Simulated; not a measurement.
C10H24O6Ti (relaxed from a model of cis-Ti(OEt)2(moe)2, whose bonding it doesn't keep). Charge 0, multiplicity 3. Geometry PBE-D4/def2-SVP, that of the neutral singlet; atoms count from 1.

```xyz
41

Ti    0.653   -0.265   -0.579
O     0.477    0.070   -2.344
C     0.984    1.043   -3.226
C     0.017    2.215   -3.363
H     1.976    1.404   -2.861
H     1.154    0.566   -4.220
H     0.417    2.981   -4.060
H    -0.964    1.869   -3.748
H    -0.153    2.687   -2.374
O    -1.056   -0.890   -0.147
C    -1.674   -1.984   -0.782
C    -3.032   -2.282   -0.153
H    -1.802   -1.773   -1.873
H    -1.020   -2.890   -0.720
H    -3.519   -3.145   -0.654
H    -2.926   -2.525    0.925
H    -3.709   -1.407   -0.240
O     1.915    0.997   -0.047
C     1.789    2.302    0.419
C     0.435    2.464    1.108
O    -0.486    1.750    0.290
C    -1.839    1.822    0.706
H     1.862    3.028   -0.429
H     2.602    2.563    1.139
H     0.141    3.536    1.196
H     0.447    2.019    2.132
H    -1.947    1.556    1.783
H    -2.245    2.846    0.546
H    -2.393    1.080    0.105
O     1.662   -1.803   -0.544
C     2.397   -2.240    0.566
C     1.499   -2.305    1.794
O     0.970   -0.998    1.994
C    -0.135   -0.975    2.873
H     3.248   -1.546    0.773
H     2.826   -3.252    0.375
H     2.065   -2.644    2.696
H     0.669   -3.030    1.611
H    -1.006   -1.522    2.446
H     0.127   -1.408    3.867
H    -0.425    0.084    3.018
```

Single mean-field runs in def2-TZVP are fitted with def2-universal-jkfit. At PBE0-D4/def2-TZVP a singlet of charge 0 lies 4.20 eV below the triplet at the same geometry.

Problem. Estimate the Mulliken populations of the heavy atoms from the PBE0/def2-TZVP orbitals of the program.

Solution. 
```
atom  charge (e)  spin (α − β)  d electrons
 Ti1        1.00          0.88         2.41
  O2       -0.44          0.38            –
  C3       -0.01         -0.02            –
  C4       -0.37          0.04            –
 O10       -0.46          0.32            –
 C11       -0.05         -0.01            –
 C12       -0.34          0.00            –
 O18       -0.53         -0.01            –
 C19       -0.02          0.00            –
 C20       -0.04          0.00            –
 O21       -0.28          0.00            –
 C22       -0.21          0.00            –
 O30       -0.43          0.27            –
 C31        0.01          0.00            –
 C32       -0.08          0.03            –
 O33       -0.25          0.00            –
 C34       -0.19          0.00            –
```
Mulliken values depend strongly on the basis.

Problem. Where does the spin sit?

Solution. Summed by element: Ti 0.88, O 0.97, C 0.04, H 0.11, of 2 unpaired in all. Largest on single atoms: Ti1 0.88, O2 0.38, O10 0.32.

Problem. And the Mayer bond orders between heavy atoms (over 0.3)?

Solution. Ti1–O2 0.66 (1.80 Å); Ti1–O10 0.64 (1.87 Å); Ti1–O18 0.85 (1.86 Å); Ti1–O30 0.78 (1.84 Å); O2–C3 1.01 (1.41 Å); C3–C4 0.98 (1.53 Å); O10–C11 0.99 (1.41 Å); C11–C12 1.00 (1.53 Å); O18–C19 1.09 (1.39 Å); C19–C20 1.02 (1.53 Å); C20–O21 0.93 (1.42 Å); O21–C22 0.95 (1.42 Å); O30–C31 1.03 (1.40 Å); C31–C32 1.01 (1.52 Å); C32–O33 0.96 (1.42 Å); O33–C34 0.97 (1.41 Å).
